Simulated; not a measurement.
Values are calculated unless marked as measured or tabulated.
Pm4+, 57 electrons, occupied as [Kr] 4d10 4f4 5s1 5p6 (not the ground configuration). Code: a radial shooting solver on a logarithmic mesh with Libxc functionals. Model: scalar-relativistic Kohn-Sham, r2SCAN, spin-polarised, spherical densities, finite nucleus; open shells are filled with parallel spins first (spin-orbit coupling, left out, can overturn this in heavy ions); meta-GGA in the generalised Kohn-Sham scheme; Fermi nuclear charge, rms radius 4.962 fm.

Local quantities along the radius. ELF = 1/(1 + alpha^2) is the electron localisation function; alpha = (tau - tau_W)/tau_unif compares the Pauli kinetic energy density with that of the uniform gas (summed over spins). tau is taken from the large components.

```
   r/bohr * ELF (the largest magnitude, 0.999, reaches the edge; | marks zero)
0.0008246 |                                                      *
 0.001091 |                                                      *
 0.001432 |                                                      *
 0.001895 |                                                      *
 0.002487 |                                                      *
 0.003291 |                                                      *
 0.004354 |                                                      *
 0.005715 |                                                      *
 0.007562 |                                                      *
 0.009926 |                                                     *
  0.01313 |                                                    *
  0.01738 |                                               *
  0.02281 |                                 *
  0.03018 |                   *
  0.03961 |                   *
  0.05241 |                                *
  0.06935 |                                        *
  0.09102 |                                  *
   0.1204 |                  *
   0.1581 |                        *
   0.2092 |                                       *
   0.2768 |                                  *
   0.3633 |           *
   0.4806 |                            *
   0.6309 |                                        *
   0.8347 |                          *
    1.104 |               *
     1.45 |                               *
    1.918 |                                   *
    2.518 |                 *
    3.331 | *
    4.408 *
```

On this mesh the ELF has minima near r = 0.035, 0.14, 0.36, 1.1 bohr, which separate the shells, and maxima near 0.069 (0.75), 0.24 (0.75), 0.63 (0.74), 1.7 (0.67).

Self-consistent cycle (total energy in hartree, residual of the potential): 1: -10003.92493, 1e+01; 2: -10013.62126, 6e+00; 3: -10016.81555, 8e-01; 4: -10016.91799, 6e-01; 5: -10016.97608, 6e-02; 6: -10016.98101, 7e-03; 7: -10016.98117, 1e-03; 8: -10016.98116, 1e-04; 9: -10016.98116, 1e-05; 10: -10016.98116, 7e-06; 11: -10016.98116, 4e-06.

Time and hardware: the calculation behind this took 0.32 s of wall time on one thread (processor not recorded).
